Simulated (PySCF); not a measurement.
From results back to the method.

Compound: C₃H₇ClSi.
Numbering: `[CH3:1][Si:2]1([Cl:3])[CH2:4][CH2:5]1` (hydrogens: H6, H7, H8 on C1; H9, H10 on C4; H11, H12 on C5)

The closed-shell ground state was solved 7 times with PySCF (density fitting, gas phase), always with PBE0, in these basis sets: 6-31+G*, 6-31G, IGLO-III, STO-3G, aug-cc-pVDZ, pcSseg-0 and pcSseg-2. Geometry: PBE0-D3(BJ)/def2-SVP; no solvent, vibrations or thermal averaging.

```csv
row,total energy (Eh),HOMO (eV),LUMO (eV),dipole (D)
P,-867.7108,-6.95,0.67,2.81
Q,-867.7972,-6.83,-0.13,2.13
R,-867.9011,-6.78,0.46,1.72
S,-867.8493,-6.81,-0.25,1.97
T,-858.1040,-5.11,3.90,2.65
U,-866.6941,-7.28,0.61,2.46
V,-867.9200,-6.84,0.26,1.96
```

Problem. Which basis belongs to which row?

Solution. P = 6-31G, Q = 6-31+G*, R = IGLO-III, S = aug-cc-pVDZ, T = STO-3G, U = pcSseg-0, V = pcSseg-2. From the lowest total energy up: pcSseg-2 (292 functions) 0 eV; IGLO-III (263 functions) +0.51 eV; aug-cc-pVDZ (186 functions) +1.92 eV; 6-31+G* (112 functions) +3.34 eV; 6-31G (67 functions) +5.69 eV; pcSseg-0 (67 functions) +33.36 eV; STO-3G (40 functions) +267.11 eV.

Time and hardware: 7 timed runs behind this (inputs of 12 atoms) needed 2.6 to 30 s of wall time each (median 11 s), on one thread of Arm Neoverse V1 or Arm Neoverse V2. The hosts were shared, so the times are rough.
